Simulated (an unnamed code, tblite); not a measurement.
Forces on the cluster FeC4⁺ at its PBE-D4/def2-SVP geometry. Total charge 1; doublet.

The xTB rows come from tblite. At PBE-D4/def2-TZVP the charge 1 doublet is spin-contaminated (final ⟨S²⟩ up to 0.98, 0.75 for a pure state). No other spin state of charge 1 was run. Another isomer (doublet) lies 0.73 eV lower at PBE0-D4/def2-TZVP; other spin states weren't run for this one.

GFN1-xTB (tblite), largest force 2.78 eV/Å:

```xyz
5
positions Å, forces eV/Å
Fe    0.119   -0.848    0.634    0.051   -0.365    0.271
C    -0.533    0.239   -0.798   -0.437   -1.264    0.094
C     1.132    0.691    1.035   -1.776   -0.271   -2.119
C    -1.089   -0.996   -0.807    1.496    2.250    0.643
C     0.370    0.915   -0.063    0.666   -0.349    1.111
```

GFN2-xTB (tblite), largest force 3.99 eV/Å:

```
Fe 0.335 -2.389 1.783
C -1.122 -2.170 -0.271
C -2.101 0.972 -3.249
C 1.441 3.711 -0.246
C 1.447 -0.125 1.984
```

PBE-D4/def2-TZVP (unnamed code), largest force 0.33 eV/Å:

```
Fe -0.014 0.101 -0.076
C 0.229 0.025 0.240
C -0.127 -0.027 -0.156
C 0.107 0.162 0.055
C -0.195 -0.261 -0.063
```

Wall times with 5 atoms in the input: PBE-D4/def2-TZVP single point in the unnamed code, 16 s on 4 threads, on Intel Xeon at 2.5 GHz. The hosts were shared, and the unnamed code was a development build.
